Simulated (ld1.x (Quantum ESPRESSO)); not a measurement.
**Wu–Cohen PAW dataset for francium, scalar-relativistic all-electron reference.**

ld1.x (Quantum ESPRESSO) 7.5 input, shortened:

```
&input
   title='Fr', zed=87., rel=1, dft='WC', iswitch=3,
   config='[Rn] 6d-2 7s1 7p0'
 /
 &inputp
   pseudotype=3, lpaw=.true., tm=.true., lloc=-1, rcloc=2.45,
   nlcc=.false.,
   which_augfun='PSQ', rmatch_augfun_nc=.true.
 /
6
6S  1  0   2.00   0.00  2.80  3.25  0.0
7S  2  0   1.00   0.00  2.80  3.25  0.0
6P  2  1   6.00   0.00  3.60  4.25  0.0
7P  3  1   0.00   0.00  3.60  4.25  0.0
6D  3  2  -2.00  -0.10  3.55  4.00  0.0
6D  3  2  -2.00   1.10  3.55  4.00  0.0
 &test
   configts(1)='6s2 6p6 7s1 7p0'
 /
```

All-electron outer shells of the reference configuration (Wu–Cohen, scalar-relativistic, ld1.x):

```
shell  level (eV)  outermost node (bohr)  outermost maximum (bohr)
   5d      -57.61                   0.47                      0.90
   6s      -28.53                   0.88                      1.58
   6p      -12.25                   1.01                      1.93
   7s       -2.11                   2.12                      4.58
   7p       -0.55                   2.80                      6.92
```

Problem. Does the generator finish with these settings?

Solution. Yes, a potential is produced and its reference levels are reproduced.

Problem. Is the overlap operator S = 1 + Σ q|β⟩⟨β| positive definite (Bessel basis up to 400 Ry)?

Solution. No: its lowest eigenvalue is -0.600, in the p channel, so the generalised eigenproblem breaks down once the basis is large enough.

Test run stopped at test 1 of 5 (negative rho).

The ghost test of this file was not conclusive. Its overlap operator is not positive definite in a basis up to 400 Ry (lowest eigenvalue p -0.60), so the file is unfit for use: the generalised eigenproblem breaks down once the basis is large enough, and its test numbers describe a broken file.

Timing: the run behind this took 2.2 s of wall time on one thread (processor not recorded).
